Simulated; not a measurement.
Species: Es38+. Configuration: [Kr] 4d10 4f14 5s1. Calculated with a radial shooting solver on a logarithmic mesh with Libxc functionals: scalar-relativistic Kohn-Sham, SCAN, spin-polarised, spherical densities, finite nucleus; open shells are filled with parallel spins first (spin-orbit coupling, left out, can overturn this in heavy ions); meta-GGA in the generalised Kohn-Sham scheme; Fermi nuclear charge, rms radius 5.85 fm (estimated from 0.836 A^(1/3) + 0.57 fm).

Normalised radial functions P(r) = r R(r), r in bohr:

```
   r/bohr * 4p up (the largest magnitude, 1.91, reaches the edge; | marks zero)
 0.001611                             *
 0.002365                             |*
 0.003472                             |*
 0.005097                             |  *
 0.007483                             |   *
  0.01099                             |      *
  0.01613                             |         *
  0.02368                             |            *
  0.03477                             |          *
  0.05104                             |  *
  0.07494                 *           |
     0.11           *                 |
   0.1615                             *
   0.2371                             |                         *
   0.3482                             |                          *
   0.5111                             |         *
   0.7504                             |*
    1.102                             *
    1.617                             *
```

4p up: eigenvalue -2595.4 eV, 2 radial nodes at r = 0.0549, 0.162 bohr, <r> = 0.304 bohr, 90 % of the charge inside 0.437 bohr.

The calculation behind this needed 0.29 s (wall time) on one thread (processor not recorded).
